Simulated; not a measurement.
Species: Zn+. Configuration: [Ar] 3d10 4s1.

Method: Dirac Kohn-Sham, exchange-only B88, spin-unpolarised, spherical densities, point nucleus; computed with a radial shooting solver on a logarithmic mesh with Libxc functionals.

Energy parts (hartree):
| part | energy |
|---|---|
| total | -1794.68955 |
| kinetic | 1829.30516 |
| electron-nucleus | -4321.79997 |
| Hartree | 768.10907 |
| exchange | -70.30381 |

Orbitals (lengths in bohr, moments of r in powers of bohr; r(max) is where P^2 peaks):
[
 {"orbital": "1s1/2", "occ.": "2", "eigenvalue (hartree)": "-350.3921", "<r>": "0.05030", "r(max)": "0.03291", "<r^2>": "0.003404", "<r^4>": "0.00002982"},
 {"orbital": "2s1/2", "occ.": "2", "eigenvalue (hartree)": "-42.87440", "<r>": "0.2260", "r(max)": "0.1893", "<r^2>": "0.06031", "<r^4>": "0.006326"},
 {"orbital": "2p1/2", "occ.": "2", "eigenvalue (hartree)": "-37.80405", "<r>": "0.1959", "r(max)": "0.1501", "<r^2>": "0.04716", "<r^4>": "0.004510"},
 {"orbital": "2p3/2", "occ.": "4", "eigenvalue (hartree)": "-36.92585", "<r>": "0.1993", "r(max)": "0.1529", "<r^2>": "0.04868", "<r^4>": "0.004777"},
 {"orbital": "3s1/2", "occ.": "2", "eigenvalue (hartree)": "-5.05762", "<r>": "0.6812", "r(max)": "0.5881", "<r^2>": "0.5368", "<r^4>": "0.4711"},
 {"orbital": "3p1/2", "occ.": "2", "eigenvalue (hartree)": "-3.45345", "<r>": "0.7063", "r(max)": "0.5865", "<r^2>": "0.5901", "<r^4>": "0.6192"},
 {"orbital": "3p3/2", "occ.": "4", "eigenvalue (hartree)": "-3.34064", "<r>": "0.7172", "r(max)": "0.5948", "<r^2>": "0.6085", "<r^4>": "0.6592"},
 {"orbital": "3d3/2", "occ.": "4", "eigenvalue (hartree)": "-0.69566", "<r>": "0.8964", "r(max)": "0.5637", "<r^2>": "1.079", "<r^4>": "3.382"},
 {"orbital": "3d5/2", "occ.": "6", "eigenvalue (hartree)": "-0.68246", "<r>": "0.9042", "r(max)": "0.5668", "<r^2>": "1.099", "<r^4>": "3.523"},
 {"orbital": "4s1/2", "occ.": "1", "eigenvalue (hartree)": "-0.49046", "<r>": "2.422", "r(max)": "1.995", "<r^2>": "6.773", "<r^4>": "76.69"},
 {"orbital": "4p1/2", "occ.": "0", "eigenvalue (hartree)": "-0.26935", "<r>": "3.199", "r(max)": "2.558", "<r^2>": "11.99", "<r^4>": "253.0"},
 {"orbital": "4p3/2", "occ.": "0", "eigenvalue (hartree)": "-0.26504", "<r>": "3.243", "r(max)": "2.596", "<r^2>": "12.30", "<r^4>": "266.0"}
]

The highest occupied level is 4s1/2 at -13.346 eV. For comparison, the ionisation energy in NIST's Atomic Spectra Database is 17.964 eV (measured). In exact Kohn-Sham theory the highest level is minus the ionisation energy, but local and semilocal functionals leave it too shallow, through self-interaction and a potential that decays too fast; potentials with the right tail come closer.

Beside tabulated values, note that spin-unpolarised runs miss the spin-polarisation part of the exchange energy of open shells.

The run behind this needed 0.12 s on one thread (processor not recorded).
